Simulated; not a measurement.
`C[SiH]1[AlH][Se]1`. Total charge 0; spin multiplicity 1.

Cartesian coordinates in Å:
```
C 0.5066 1.4605 0.2443
Si -0.2191 -0.2364 0.5530
Al -0.9919 -1.7544 -1.0441
Se 1.1436 -1.9960 -0.2197
H 1.4002 1.6060 0.8563
H 0.7793 1.5846 -0.8046
H -0.2199 2.2334 0.5099
H -0.5071 -0.3976 2.0051
H -1.8918 -2.4999 -2.1002
```

Q: What are the harmonic wavenumbers in cm⁻¹ at PBE0-D4/def2-TZVP (finite differences of forces, unscaled)? (Best estimate.)

A: the program gave: 139, 146, 167, 291, 348, 411, 477, 481, 617, 661, 725, 784, 900, 1267, 1441, 1446, 1960, 2195, 3047, 3130, 3149.

Q: Is this a minimum?

A: Yes, all 21 modes are real.

Q: Give the ideal-gas thermochemistry at 298.15 K and 1 bar (rigid rotor, harmonic oscillator; point group C1, symmetry number 1).

A: Zero-point energy 142.2 kJ/mol; H(298) − E = 162.8 kJ/mol; entropy 348.1 J/(mol·K), of which translation 171.4, rotation 116.1, vibration 60.6; G(298) − E = 59.0 kJ/mol.

Q: Rotational constants (cm⁻¹)?

A: 0.1233, 0.06931, 0.04924.

Wall times of runs on this molecule (9 atoms): PBE0-D4/def2-TZVP relaxation, 26 s; PBE0-D4/def2-TZVP vibrational analysis, 2.4 min. They ran on 4 threads of Intel Xeon Platinum 8259CL (where recorded). Some hosts were shared, and the program was a development build.
